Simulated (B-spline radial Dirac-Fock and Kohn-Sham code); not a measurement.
Auger decay of the M5 hole in Ac³⁺

System: the Ac³⁺ ion, configuration [Xe] 4f14 5d10 6s2 6p6, inside a Watson sphere of charge -3 and radius 2 Å (a model of the Madelung potential; inside it an electron's potential energy is raised by 21.6 eV).

Input file task.json (cfg lists n, l and occupation; rrms is the nuclear radius in fm):

```json
{"items": [{
  "Z": 89,
  "q": 3,
  "cfg": [[1, 0, 2], [2, 0, 2], [2, 1, 6], [3, 0, 2], [3, 1, 6], [3, 2, 10], [4, 0, 2], [4, 1, 6], [4, 2, 10], [4, 3, 14], [5, 0, 2], [5, 1, 6], [5, 2, 10], [6, 0, 2], [6, 1, 6]],
  "A": 227,
  "rrms": 5.6697,
  "watson": [-3, 2.0],
  "do": ["binding", "quiet", "decay"],
  "holes": ["K", "L1", "L2", "L3", "M1", "M2", "M3", "M4", "M5", "N1", "N2", "N3", "N4", "N5", "N6", "N7"]
}]}
```

Command: `python xray_run.py task.json out`

Calculated with an atomic code on a B-spline grid, using independent-particle rates on relativistic LDA orbitals of the hole state (multipoles up to L = 3, Coulomb Auger matrix elements, transition energies from Dirac-Fock). Kinetic energies are configuration averages from the vacuum level; the two-hole energies are estimated from single-hole states.

```
transition  kinetic energy (eV)  width (meV)  share (%)
   M5-N1N5               1252.2          109        3.4
   M5-N2N5               1405.7          111        3.4
   M5-N3N5               1601.5          163        5.0
   M5-N4N5               1847.2          233        7.2
   M5-N5N5               1883.6          258        8.0
   M5-N4N7               2184.1          137        4.2
   M5-N5N6               2211.4          213        6.6
   M5-N5N7               2222.4          345       10.7
   M5-N6N7               2547.9          591       18.2
   M5-N7N7               2557.5          404       12.5
```

The listed channels hold 79 % of the non-radiative rate. Summed by principal shells, of 3.24 eV in all: MNN 85.8 %, MNO 12.8 %, MNP 0.7 %, MOO 0.7 %.
